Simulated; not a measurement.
Reactions of `C[N](C)[Ga]([Cl])[N](C)C`.

Isolated molecules relaxed with PBE0-D4/def2-TZVP; ΔE leaves out vibrations. CBS: MP2 limit from def2 TZ/QZ plus the TZ coupled-cluster correction, frozen cores. This one scheme is used for every species. DFT in def2-TZVPP. B3LYP here is the variant with VWN-RPA as its local correlation; programs differ in this. def2 core potentials past Kr. For Cd, Ga, Sn outer-core shells are correlated without core-valence functions, which leaves a few kJ/mol of doubt a bond. Scalar relativity is left out up to krypton. Each species was taken in one conformer, which may not be the lowest.

```tsv
reaction	CCSD(T)/CBS(def2) (kcal/mol)
`C[N](C)[Ga]([Cl])[N](C)C` + `FBO[SiH3]` → `C[N](C)[Ga]([F])[N](C)C` + `[SiH3]OBCl`	21.8
`C[N](C)[Ga]([Cl])[N](C)C` + `[NH2][SnH2][NH2]` → `C[N](C)[Ga]([NH2])[N](C)C` + `[NH2][SnH2][Cl]`	-1.7
`C[N](C)[Ga]([Cl])[N](C)C` + `[OH][Cd][Cl]` → `C[N](C)[Ga]([OH])[Cl]` + `C[N](C)[Cd][Cl]`	0.8
`C[N](C)[Ga]([Cl])[N](C)C` + `CNC` → `C[N](C)[Ga]([N](C)C)[N](C)C` + HCl	?
```

**Question.** Fill in the missing values. (Estimate.)

**Answer.** The calculation gave: `C[N](C)[Ga]([Cl])[N](C)C` + `CNC` → `C[N](C)[Ga]([N](C)C)[N](C)C` + HCl: +23.6 kcal/mol.

Largest T1 diagnostic: 0.015, for `[OH][Cd][Cl]`.

Wall times of runs on species here: PBE0-D4/def2-TZVP vibrational analysis (7 runs), 1.5 s to 3.2 min each. They ran on 2 to 4 threads of various AMD EPYC and Arm Neoverse processors (where recorded). Some shared hosts; development build.
